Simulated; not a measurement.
**A basis-limit estimate, worked out**

An elementary step of CH5F2NSi, closed shell (CH₅F₂NSi ([CH3][NH2][Si]([F])[F]) → CH₃F₂NSi ([CH3][N][Si]([F])[F]) + H₂; bonds formed: H2–H5; dative contacts that become bonds: Si1–N3; bonds broken: H2–N3, N3–H5). “Start” is the structure reached by relaxing down from the saddle towards the reactants; PBE0-D4/def2-TZVP structures. The saddle:

```json
{"atom": "Si1", "x (Å)": "-0.5075", "y (Å)": "1.5989", "z (Å)": "0.0857"}
{"atom": "H2", "x (Å)": "1.0691", "y (Å)": "-0.1308", "z (Å)": "0.8604"}
{"atom": "N3", "x (Å)": "0.1551", "y (Å)": "0.0381", "z (Å)": "0.2953"}
{"atom": "C4", "x (Å)": "-0.5168", "y (Å)": "-1.1961", "z (Å)": "-0.1099"}
{"atom": "H5", "x (Å)": "1.8648", "y (Å)": "-0.4397", "z (Å)": "0.1199"}
{"atom": "F6", "x (Å)": "0.4868", "y (Å)": "2.6000", "z (Å)": "0.8274"}
{"atom": "F7", "x (Å)": "-0.5267", "y (Å)": "2.0909", "z (Å)": "-1.4328"}
{"atom": "H8", "x (Å)": "-0.9482", "y (Å)": "-1.1012", "z (Å)": "-1.1064"}
{"atom": "H9", "x (Å)": "-1.3017", "y (Å)": "-1.4661", "z (Å)": "0.5981"}
{"atom": "H10", "x (Å)": "0.2251", "y (Å)": "-1.9942", "z (Å)": "-0.1378"}
```

Program: an electronic-structure code. Basis: def2-TZVPP and def2-QZVPP. Cores are frozen in the correlated methods.

Energies in eV:

| quantity | saddle | start |
| --- | --- | --- |
| Hartree–Fock, triple zeta (X = 3) | -15867.11673 | -15872.25731 |
| Hartree–Fock, quadruple zeta (X = 4) | -15867.79864 | -15872.90925 |
| MP2 correlation, X = 3 | -28.92784 | -27.45172 |
| MP2 correlation, X = 4 | -31.23503 | -29.77087 |
| CCSD(T) correlation, X = 3 | -30.95288 | -29.22024 |

**Question.** Work out the barrier at the basis limit: extrapolate Hartree–Fock as E(X) = E∞ + A exp(−7.88 √X) and the MP2 correlation as E(X) = E∞ + B X^−2.97 (the exponents that Neese and Valeev fitted for def2-TZVPP and QZVPP), then add CCSD(T) − MP2 in triple zeta.

**Answer.** Each step is linear, so take the differences first (saddle − start): Hartree–Fock 5.14058 (X = 3) and 5.11061 (X = 4); MP2 correlation -1.47612 and -1.46416; CCSD(T) correlation -1.73264.
Two points give E∞ = E(4) + w [E(4) − E(3)], with w = 1/(exp(7.88 (2 − √3)) − 1) = 0.1377 for Hartree–Fock and w = 1/((4/3)^2.97 − 1) = 0.7407 for the correlation.
Hartree–Fock: 5.11061 + 0.1377 × (-0.02997) = 5.1065 eV.
MP2 correlation: -1.46416 + 0.7407 × 0.01196 = -1.4553 eV.
CCSD(T) − MP2: -1.73264 − (-1.47612) = -0.2565 eV.
Sum: 5.1065 + (-1.4553) + (-0.2565) = 3.3947 eV, or 78.28 kcal/mol. Plain CCSD(T) in triple zeta gives 3.4079 eV, so the larger basis shifts the result by -0.0132 eV.

The T1 diagnostic stays at or below 0.023. The restricted Hartree–Fock reference is unstable towards an unrestricted one at one or more of these structures. The program raised a doubt about the electronic state. A large double-excitation amplitude points to some diradical character; no triplet was computed.

Labels in which every atom is bracketed show which atoms are joined, not bond orders.

For scale, one of the runs: CCSD(T)/def2-TZVPP, 236 basis functions, launched by `dft run in.yaml --threads 4 --pin off --events-out ev --progress --plain --max-ram 9574MiB`. Hardware: 4 CPU threads of an Intel Xeon Platinum 8259CL, shared host. Wall time 2.9 min; peak host memory 4.6 GiB.
